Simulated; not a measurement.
Trial structure: B2Cl4, start arrangement: two intended bridges, planar ring.

```xyz
6

B      0.0000     0.0000    -1.3950
B      0.0000     0.0000     1.3950
Cl     0.0000     0.0000    -3.2550
Cl     0.0000     0.0000     3.2550
Cl     1.4454     0.0000     0.0000
Cl    -1.4454     0.0000     0.0000
```
Charge 0, spin multiplicity 1.

Does this structure survive relaxation with B3LYP (VWN5)-D3(BJ)/def2-TZVP, restricted, and what comes out?

After 6 energy evaluations the energy has fallen by 30.5 kcal/mol and the network of the start is kept, and the end is planar, 6 bonds (2 B with 3 neighbours, 2 Cl with 1 neighbour, 2 Cl with 2 neighbours). The end point (D2h): saddle of order 2, 458i, 176i cm⁻¹. The lowest imaginary mode moves mainly B1, B2. The symmetry of the start probably held the run here.
Displaced along the imaginary mode, the structure relaxes by a further 27.7 kcal/mol and now the bonds are those of the previous point: three-dimensional, 6 bonds (2 B with 3 neighbours, 2 Cl with 1 neighbour, 2 Cl with 2 neighbours) (now against before: B–Cl 1.76/1.90 against 1.73/1.82 Å; sorted bond angles differing by up to 17°; B–Cl–B–Cl torsions 0/121° against 0/180°). The end point (C2h): first-order saddle, 332i cm⁻¹. The lowest imaginary mode moves mainly B1, B2.
Pushed off the saddle, the structure relaxes by a further 52.4 kcal/mol and now it ends as a complex of BCl3 + BCl (closest contact B1···B2 3.1 Å). No longer counted as bonds: B2–Cl5 (1.90 → 3.48 Å), B2–Cl6 (1.90 → 3.48 Å). The end point (Cs): very flat minimum (lowest mode 9 cm⁻¹; its symmetry is not resolved).

Final geometry:
```xyz
6

B      0.0000    -0.2877    -1.1407
B      0.0000     1.1242     1.6276
Cl     0.0000     1.0847    -2.2133
Cl     0.0000     0.5022     3.2265
Cl     1.5127    -1.0264    -0.6545
Cl    -1.5127    -1.0264    -0.6545
```

Another start of this set ends 63.6 kcal/mol lower at this level (ClB(Cl)B(Cl)Cl; D2d). At the end point: Distances between the pieces and their soft modes are only loosely converged. Bonds are judged by distance (1.2 times the sum of covalent radii, 1.32 for bridging hydrogen, 1.5 where pieces are held stiffly; atoms across a flat four-ring of two O, N, S or halogen bridges, and doubly bridged s-block atoms, are not joined).
